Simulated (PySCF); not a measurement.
## What settings do to a single point of Tl(CCH)3

The sound run of Tl(CCH)3 (singlet) uses PySCF 2.14.0, RKS BP86, Tl def2-SVP with ECP60, C def2-SVP, H def2-SVP; non-relativistic Hamiltonian with scalar-relativistic core potentials where named; density fitting; no spin-orbit coupling, grid (50, 194), threshold 1e-8 Eh and 55 cycles, at the relaxed geometry:

```xyz
10

Tl    0.0000    0.0000    0.0000
C     2.1339    0.0000    0.0000
C     3.3641    0.0000    0.0000
H     4.4477    0.0000    0.0000
C    -1.0669    1.8480    0.0000
C    -1.6821    2.9134    0.0000
H    -2.2238    3.8518    0.0000
C    -1.0670   -1.8480    0.0000
C    -1.6821   -2.9134    0.0000
H    -2.2239   -3.8518    0.0000
```

There Tl1 has a Mulliken charge of 0.29 e and the dipole about the centre of mass is 0.00 D. Each run below changes one thing and starts from free metal ions and neutral atoms unless it says otherwise; with 55 cycles, smearing, a level shift and second-order steps follow where DIIS fails, and their cycles count. Energy shifts count from the sound run.

```csv
change,outcome,cycles,energy shift (eV),largest force component (eV/Å),charge on Tl1 (e),dipole about the centre of mass (D)
threshold 1e-06,converged,9,0.0000,0.01,0.29,0.00
"C5 put 0.5 Å from Tl1, limit 69 cycles",not converged,69,–,–,–,–
"spin (2S) set to 12, limit 77 cycles",not converged,18,–,–,–,–
all coordinates × 0.94,converged,9,1.59,6.33,0.02,0.00
```

(1) How does the run with this change end: grid (99, 590)?

Forces carry noise of the integration grid, about 0.01 to 0.03 eV/Å.

Results:

(1) outcome converged, cycles 9, energy shift (eV) -0.0058, largest force component (eV/Å) 0.02, charge on Tl1 (e) 0.29, dipole about the centre of mass (D) 0.00.

Time and hardware: 7 timed runs behind this (inputs of 10 atoms; 2 unconverged or failed) lasted 5.9 to 30 s of wall time each (median 16 s), on 2 threads of AMD EPYC 9B14 (Zen 4). The hosts were shared with other jobs.
